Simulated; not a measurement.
Gas-phase electronic energies from the program, PBE0-D4/def2-TZVP geometries. CCSD(T)/CBS adds triple-zeta CCSD(T) − MP2 to the extrapolated MP2 energy (def2 sets, frozen cores). This one scheme is used for every species. Each species was taken in one conformer, which may not be the lowest.

`N[Si]1(F)CS1` + H₂O → `O[Si]1(F)CS1` + NH₃  (formal hydrolysis of the Si–N bond)

```
        level  ΔE (kcal/mol)
HF/def2-TZVPP           -9.8
HF/def2-QZVPP           -9.8
```

What does CCSD(T)/CBS give? (Best estimate.)

The calculation gave: -8.2 kcal/mol. The listed levels differ from it by -1.6, -1.6 kcal/mol.

Largest T1 diagnostic among the species: 0.012.

In def2-TZVPP, CCSD(T) changes the Hartree–Fock value by +0.8 kcal/mol (the triples alone add −0.0 kcal/mol) and MP2 changes it by +1.2 kcal/mol.

CCSD(T)/CBS has its own doubt, a few kJ/mol and more with outer-core shells, so smaller differences from it don't rank the levels.

Wall times of runs on species here: CCSD(T)/def2-TZVPP single point (4 runs), 0.3 s to 2.3 min each. They ran on 2 to 4 threads of various AMD EPYC, Arm Neoverse and Intel Xeon processors (where recorded). Some shared hosts; development build.
